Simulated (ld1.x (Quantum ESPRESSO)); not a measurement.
**Building the TM potential for Zn (BP86, scalar-relativistic).**

The input file (ld1.x (Quantum ESPRESSO) 7.5):

```
&input
   title='Zn', zed=30., rel=1, dft='BP', iswitch=3,
   config='[Ar] 3d10 4s2 4p0',
   nld=3, rlderiv=2.45, eminld=-3.0, emaxld=5.0, deld=0.02
 /
 &inputp
   pseudotype=2, tm=.true., lloc=2,
   nlcc=.true., rcore=0.55,
   file_pseudopw='Zn.UPF', file_wfcaegen='ae.wfc', file_wfcncgen='nc.wfc', file_beta='beta', file_chi='chi'
 /
3
4S  1  0   2.00   0.00  2.25  2.25  0.0
4P  2  1   0.00   0.00  2.15  2.15  0.0
3D  3  2  10.00   0.00  0.90  0.90  0.0
 &test
   configts(1)='3d10 4s2 4p0'
 /
```

Command:

```bash
ld1.x < Zn.in > Zn.out
```

The program printed (shortened: banner, matrices, multipoles, cross overlaps and the repeated all-electron block are left out):

```
Program LD1 v.7.5
     --------------------------- All-electron run ----------------------------

     Zn
     scalar relativistic calculation

     atomic number is 30.00
     dft =BP   lsd =0 sic =0 latt =0  beta=0.20 tr2=1.0E-14
     Exchange-correlation= BP
                           (   1   1   1   1   0   0   0)
     mesh =1201 r(mesh) =  99.36527 a.u. xmin = -7.00 dx = 0.01250
     1 Ry =  13.60569312 eV, c = 137.03599908

     n l     nl                  e(Ry)          e(Ha)          e(eV)
     1 0     1S 1( 2.00)      -700.3497      -350.1749     -9528.7432
     2 0     2S 1( 2.00)       -85.1722       -42.5861     -1158.8273
     2 1     2P 1( 6.00)       -73.8276       -36.9138     -1004.4759
     3 0     3S 1( 2.00)        -9.5064        -4.7532      -129.3411
     3 1     3P 1( 6.00)        -6.1386        -3.0693       -83.5201
     3 2     3D 1(10.00)        -0.7563        -0.3781       -10.2895
     4 0     4S 1( 2.00)        -0.4528        -0.2264        -6.1609
     4 1     4P 1( 0.00)        -0.0882        -0.0441        -1.2006

     final scf error:  2.8E-15 reached in  27 iterations

     Etot =   -3593.124449 Ry,   -1796.562224 Ha,  -48886.948602 eV

     Ekin =    3650.293460 Ry,    1825.146730 Ha,   49664.772625 eV
     Encl =   -8657.023887 Ry,   -4328.511944 Ha, -117784.810372 eV
     Eh   =    1557.729780 Ry,     778.864890 Ha,   21193.993350 eV
     Exc  =    -144.123801 Ry,     -72.061900 Ha,   -1960.904205 eV

     normalization and overlap integrals

     s(1S/1S) =  1.000000  <r> =   0.0503  <r2> =    0.0034  r(max) =   0.0329
     s(2S/2S) =  1.000000  <r> =   0.2262  <r2> =    0.0603  r(max) =   0.1894
     s(2P/2P) =  1.000000  <r> =   0.1982  <r2> =    0.0482  r(max) =   0.1513
     s(3S/3S) =  1.000000  <r> =   0.6809  <r2> =    0.5360  r(max) =   0.5908
     s(3P/3P) =  1.000000  <r> =   0.7132  <r2> =    0.6015  r(max) =   0.5908
     s(3D/3D) =  1.000000  <r> =   0.9120  <r2> =    1.1340  r(max) =   0.5691
     s(4S/4S) =  1.000000  <r> =   2.6391  <r2> =    8.1714  r(max) =   2.0882
     s(4P/4P) =  1.000000  <r> =   4.2091  <r2> =   21.9402  r(max) =   3.0383

     ------------------------ End of All-electron run ------------------------

     --------------------- Generating NC pseudopotential ---------------------

      Generating local pot.: lloc=2, matching radius rcloc =   0.9000

      Computing core charge for nlcc:

       r > 0.56 : true rho core
       r < 0.56 : rho core = a sin(br)/r    a=  26.74  b=   3.54

      Integrated core pseudo-charge :   9.13

      Wfc   4S  rcut= 2.223  Using Troullier-Martins method

      Wfc   4P  rcut= 2.168  Using Troullier-Martins method

     ------------------- End of pseudopotential generation -------------------

     Computing logarithmic derivative in   2.44140
     Computing logarithmic derivative in   2.44140
     Computing the partial wave expansion
     R is outside the sphere for l=    0 j= 0.00
     R is outside the sphere for l=    1 j= 0.00
       no projector for channel:   2

     ---------------------- Testing the pseudopotential ----------------------

     Zn
     scalar relativistic calculation

     atomic number is 30.00   valence charge is 12.00
     dft =BP   lsd =0 sic =0 latt =0  beta=0.20 tr2=1.0E-14
     mesh =1201 r(mesh) =  99.36527 xmin = -7.00 dx = 0.01250

     n l     nl             e AE (Ry)        e PS (Ry)    De AE-PS (Ry)
     3 2     3D   1(10.00)       -0.75627       -0.75627        0.00000
     1 0     4S   1( 2.00)       -0.45282       -0.45282        0.00000
     2 1     4P   1( 0.00)       -0.08825       -0.08825       -0.00000

     eps = 8.1E-15  iter = 24

     Etot =   -3593.124449 Ry,   -1796.562224 Ha,  -48886.948602 eV
     Etotps =  -147.058727 Ry,     -73.529363 Ha,   -2000.835906 eV

     Ekin =     197.497961 Ry,      98.748980 Ha,    2687.096646 eV
     Encl =    -421.229127 Ry,    -210.614564 Ha,   -5731.114243 eV
     Ehrt =     121.708382 Ry,      60.854191 Ha,    1655.926894 eV
     Ecxc =     -46.276822 Ry,     -23.138411 Ha,    -629.628235 eV
     (Ecc =     -19.750455 Ry,      -9.875228 Ha,    -268.718636 eV)
     Epseu=       1.240880 Ry,       0.620440 Ha,      16.883031 eV

     ---------------------- End of pseudopotential test ----------------------
```

Note: ghost states, extra bound levels that the all-electron valence spectrum of the same l lacks: s at -525.8 eV, p at -242.5 eV. A true bound ghost makes a file unfit for plane-wave use.

Generation and configuration tests took about 1.9 s on one core of a shared server CPU.

Transferability test of the new file with ld1.x, input:

```
&input
   title='Zn', zed=30., rel=1, dft='BP', iswitch=2,
   config='[Ar] 3d10 4s2 4p0'
 /
 &test
   file_pseudo='Zn.UPF', nconf=8,
   configts(1)='3d10 4s2 4p0',
   configts(2)='3d10 4s1 4p0',
   configts(3)='3d10 4s0 4p0',
   configts(4)='3d9 4s0 4p0',
   configts(5)='3d10 4s1.5 4p0',
   configts(6)='3d10 4s0 4p1',
   configts(7)='3d8 4s0 4p0',
   configts(8)='3d9 4s2 4p1'
 /
```

```bash
ld1.x < Zn.test.in > Zn.test.out
```

Pseudopotential blocks of its output, shortened (energy terms left out; the distinct warnings before each block abridged to one line each):

```
     ---------------------- Testing the pseudopotential ----------------------

     n l     nl             e AE (Ry)        e PS (Ry)    De AE-PS (Ry)
     3 2     3D   1(10.00)       -0.75627       -0.75627        0.00000
     1 0     4S   1( 2.00)       -0.45282       -0.45282        0.00000
     2 1     4P   1( 0.00)       -0.08825       -0.08825       -0.00000

     eps = 9.1E-15  iter = 24

     Etot =   -3593.124449 Ry,   -1796.562224 Ha,  -48886.948603 eV
     Etotps =  -147.058727 Ry,     -73.529363 Ha,   -2000.835907 eV

     ---------------------- End of pseudopotential test ----------------------

          ---------------------- Testing the pseudopotential ----------------------

     n l     nl             e AE (Ry)        e PS (Ry)    De AE-PS (Ry)
     3 2     3D   1(10.00)       -1.46464       -1.46045       -0.00418
     1 0     4S   1( 1.00)       -1.04316       -1.04437        0.00121
     2 1     4P   1( 0.00)       -0.57847       -0.57921        0.00075

     eps = 4.4E-15  iter = 23

     Etot =   -3592.383187 Ry,   -1796.191594 Ha,  -48876.863223 eV
     Etotps =  -146.316964 Ry,     -73.158482 Ha,   -1990.743709 eV
     dEtot_ae =       0.741262 Ry
     dEtot_ps =       0.741763 Ry,   Delta E=      -0.000501 Ry

     ---------------------- End of pseudopotential test ----------------------

          ---------------------- Testing the pseudopotential ----------------------

     n l     nl             e AE (Ry)        e PS (Ry)    De AE-PS (Ry)
     3 2     3D   1(10.00)       -2.27420       -2.26837       -0.00583  !
     1 0     4S   1( 0.00)       -1.68087       -1.68836        0.00749  !
     2 1     4P   1( 0.00)       -1.12915       -1.13508        0.00594  !

     eps = 5.2E-15  iter = 21

     Etot =   -3591.021806 Ry,   -1795.510903 Ha,  -48858.340691 eV
     Etotps =  -144.951908 Ry,     -72.475954 Ha,   -1972.171184 eV
     dEtot_ae =       2.102643 Ry
     dEtot_ps =       2.106818 Ry,   Delta E=      -0.004175 Ry

     ---------------------- End of pseudopotential test ----------------------

          Warning: n=1, l=0 expected 0 nodes, found 1
     Warning: n=2, l=1 expected 0 nodes, found 1
     ---------------------- Testing the pseudopotential ----------------------

     n l     nl             e AE (Ry)        e PS (Ry)    De AE-PS (Ry)
     3 2     3D   1( 9.00)       -3.73236       -3.75560        0.02324  !
     1 0     4S   1( 0.00)       -2.58708       -3.04442        0.45734  !
     2 1     4P   1( 0.00)       -1.92331       -1.92331        0.00000

     eps = 7.7E-15  iter = 23

     Etot =   -3588.037206 Ry,   -1794.018603 Ha,  -48817.733133 eV
     Etotps =  -141.961029 Ry,     -70.980514 Ha,   -1931.478193 eV
     dEtot_ae =       5.087243 Ry
     dEtot_ps =       5.097698 Ry,   Delta E=      -0.010455 Ry

     ---------------------- End of pseudopotential test ----------------------

          ---------------------- Testing the pseudopotential ----------------------

     n l     nl             e AE (Ry)        e PS (Ry)    De AE-PS (Ry)
     3 2     3D   1(10.00)       -1.09526       -1.09318       -0.00208
     1 0     4S   1( 1.50)       -0.73800       -0.73833        0.00033
     2 1     4P   1( 0.00)       -0.31973       -0.31987        0.00015

     eps = 4.5E-16  iter = 14

     Etot =   -3592.827739 Ry,   -1796.413870 Ha,  -48882.911667 eV
     Etotps =  -146.761920 Ry,     -73.380960 Ha,   -1996.797644 eV
     dEtot_ae =       0.296709 Ry
     dEtot_ps =       0.296807 Ry,   Delta E=      -0.000098 Ry

     ---------------------- End of pseudopotential test ----------------------

          ---------------------- Testing the pseudopotential ----------------------

     n l     nl             e AE (Ry)        e PS (Ry)    De AE-PS (Ry)
     3 2     3D   1(10.00)       -1.59567       -1.59268       -0.00299
     1 0     4S   1( 0.00)       -1.12545       -1.12766        0.00221
     2 1     4P   1( 1.00)       -0.65199       -0.65297        0.00098

     eps = 4.0E-15  iter = 21

     Etot =   -3591.914824 Ry,   -1795.957412 Ha,  -48870.490817 eV
     Etotps =  -145.847731 Ry,     -72.923866 Ha,   -1984.359471 eV
     dEtot_ae =       1.209625 Ry
     dEtot_ps =       1.210996 Ry,   Delta E=      -0.001371 Ry

     ---------------------- End of pseudopotential test ----------------------

          ---------------------- Testing the pseudopotential ----------------------

     n l     nl             e AE (Ry)        e PS (Ry)    De AE-PS (Ry)
     3 2     3D   1( 8.00)       -5.39492       -5.48227        0.08735  !
     1 0     4S   1( 0.00)       -3.60161       -3.60161        0.00000
     2 1     4P   1( 0.00)       -2.83787       -2.83787        0.00000

     eps = 5.1E-15  iter = 15

     Etot =   -3583.489725 Ry,   -1791.744862 Ha,  -48755.861507 eV
     Etotps =  -137.360905 Ry,     -68.680452 Ha,   -1868.890320 eV
     dEtot_ae =       9.634724 Ry
     dEtot_ps =       9.697822 Ry,   Delta E=      -0.063098 Ry

     ---------------------- End of pseudopotential test ----------------------

          BEWARE! Errors in PS-KS equations
     Warning: n=3, l=2 expected 0 nodes, found 1
     ---------------------- Testing the pseudopotential ----------------------

     n l     nl             e AE (Ry)        e PS (Ry)    De AE-PS (Ry)
     3 2     3D   1( 9.00)       -1.34647       -0.00000       -1.34647  !
     1 0     4S   1( 2.00)       -0.64792       -0.00000       -0.64792  !
     2 1     4P   1( 1.00)       -0.20064       -0.00000       -0.20064  !

     eps = 9.2E-16  iter = 71

     Etot =   -3592.223715 Ry,   -1796.111857 Ha,  -48874.693492 eV
     Etotps =   -54.506569 Ry,     -27.253285 Ha,    -741.599652 eV
     dEtot_ae =       0.900734 Ry
     dEtot_ps =      92.552158 Ry,   Delta E=     -91.651424 Ry

     ---------------------- End of pseudopotential test ----------------------
```
